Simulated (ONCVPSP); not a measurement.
# Ce (Z = 58): ONCV pseudisation with PBE, fully relativistic reference atom.

* Element: Ce
* Generator: ONCVPSP 4.0.1
* Type: optimised norm-conserving Vanderbilt (ONCV)
* Functional: PBE
* Relativity: fully relativistic
* Frozen core: [Kr] 4d10
* Valence charge: 12
* Reference configuration: 4f1 5s2 5p6 5d1 6s2
* Partial waves: 5s+6s: rc 2.30 bohr, ncon 4, nbas 8, qcut 5.8 1/bohr, 2 projectors; 5p: rc 0.85 bohr, ncon 3, nbas 6, qcut 9.5 1/bohr, 2 projectors, debl 3.2 Ha; 5d: rc 2.90 bohr, ncon 4, nbas 9, qcut 5.9 1/bohr, 2 projectors, debl 3 Ha; 4f: rc 1.70 bohr, ncon 4, nbas 8, qcut 11.9 1/bohr, 1 projector
* Local potential: polynomial inside 0.55 bohr (lpopt 2, dvloc0 0 Ha)
* Core correction: polynomial model core, fcfact 0.65

Open shells are filled in proportion to 2j + 1.

All-electron outer shells of the reference configuration (PBE, scalar-relativistic, ld1.x):

| shell | level (eV) | outermost node (bohr) | outermost maximum (bohr) |
| --- | --- | --- | --- |
| 4d | -110.49 | 0.31 | 0.66 |
| 5s | -40.59 | 0.75 | 1.37 |
| 5p | -23.22 | 0.81 | 1.55 |
| 4f | -5.38 | – | 0.71 |
| 6s | -3.74 | 1.82 | 3.72 |
| 5d | -3.06 | 0.92 | 2.15 |

(1) Does the generator finish with these settings?

Results:

(1) No. ONCVPSP 4.0.1 stopped with "ERROR pspot: first pseudo wave function has node, program will stop": the optimised pseudo-wave of the first projector has a node, so the radial equation cannot be inverted for a potential. It happened in the p channel.

The ONCVPSP run behind this lasted 0.49 s of wall time on one thread (processor not recorded).
